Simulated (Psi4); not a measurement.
Here is a job for Psi4.
```
memory 2 GB

molecule mol {
1 2
Ge    0.009689   -0.006771    0.301893
F     0.795187    1.454606   -0.530416
F    -1.501097   -2.569536   -1.218884
}

set {
  basis 6-31g
  reference uhf
  stability_analysis follow
  scf_type pk
}

energy('scf')
print_variables()
```

### Question
What is the computed total energy (Psi4 with HF/6-31G)?

### Answer
-2273.5379 Eh

### Question
What is the computed nuclear repulsion energy (HF/6-31G)?

### Answer
136.8715 Eh

### Question
Estimate the number of basis functions that HF/6-31G returns for this input.

### Answer
47

### Question
What <S^2> does HF/6-31G give?

### Answer
0.751

These values belong to the state on which the SCF converged, which isn't shown to be the lowest.
